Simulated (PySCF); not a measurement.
The aim was a calculation of CH₃AlF₂, singlet, at a GFN2-xTB geometry (such geometries of metal compounds can be far from the true shape) with MP2/6-31G (PySCF).

Input for PySCF:
```python
from pyscf import gto, scf, mp

mol = gto.Mole()
mol.atom = '''
Al
C  1 1.972663
H  2 1.090027 1 111.232230
H  2 1.089170 3 108.368095 1 121.852595
H  2 1.089955 4 108.458217 3 -115.548184
F  1 1.649938 2 123.259096 4 -1.291936
F  1 1.649752 6 113.397371 2 179.989113
'''
mol.basis = '6-31g'
mol.verbose = 4
mol.build()

mf = scf.RHF(mol)
mf.max_cycle = 2
mf.kernel()

pt = mp.MP2(mf)
pt.kernel()
print('E(MP2) = %.10f' % pt.e_tot)
mf.analyze()
```

Output, abridged:

```
One-electron Energy =                 -975.931380164064649
Two-electron Energy =                  340.594885805563138
Two-electron Coulomb Energy =          385.095692156971495
DFT Exchange-Correlation Energy =      -44.500806351408357
HOMO-LUMO gap [eV] =                    14.802543101672923
**** MO energy ****
MO #1   energy= -58.6039866152106  occ= 2
MO #2   energy= -25.9312629119186  occ= 2
MO #3   energy= -25.9309274959784  occ= 2
MO #4   energy= -11.3092953283666  occ= 2
MO #5   energy= -5.0110639766598   occ= 2
MO #6   energy= -3.32494827911009  occ= 2
MO #7   energy= -3.3237279942225   occ= 2
MO #8   energy= -3.32320639096889  occ= 2
MO #9   energy= -1.42622781925757  occ= 2
MO #10  energy= -1.41340898899492  occ= 2
MO #11  energy= -1.0090668594135   occ= 2
MO #12  energy= -0.619780553779368 occ= 2
MO #13  energy= -0.617329063937888 occ= 2
MO #14  energy= -0.596848217557877 occ= 2
MO #15  energy= -0.533572759825407 occ= 2
MO #16  energy= -0.52952315410033  occ= 2
MO #17  energy= -0.51789683290595  occ= 2
MO #18  energy= -0.494013400761964 occ= 2
MO #19  energy= -0.484612406968814 occ= 2
MO #20  energy= -0.467427986321514 occ= 2
MO #21  energy= 0.0765554436586147 occ= 0
MO #22  energy= 0.0808519444466747 occ= 0
MO #23  energy= 0.170141073640104  occ= 0
MO #24  energy= 0.181638846219457  occ= 0
MO #25  energy= 0.227732336808044  occ= 0
MO #26  energy= 0.248785352342196  occ= 0
MO #27  energy= 0.302862184195313  occ= 0
MO #28  energy= 0.328672481292637  occ= 0
 ** Mulliken pop on meta-lowdin orthogonal AOs  **
 ** Mulliken pop  **
 ** Mulliken atomic charges  **
charge of    0Al =      1.23326
charge of    1C =     -0.68131
charge of    2H =      0.15073
charge of    3H =      0.15097
charge of    4H =      0.15075
charge of    5F =     -0.50235
charge of    6F =     -0.50205
Dipole moment(X, Y, Z, Debye):  3.15765, -0.02694,  0.01638
```

Question: What went wrong, and how is it mended?

Answer: The correlated step ran on an unconverged SCF. The run doesn't converge: `SCF not converged.`. Mend: converge the SCF first.
```diff
 mf = scf.RHF(mol)
-mf.max_cycle = 2
 mf.kernel()
```
The mended run converges to -480.85511 Eh.
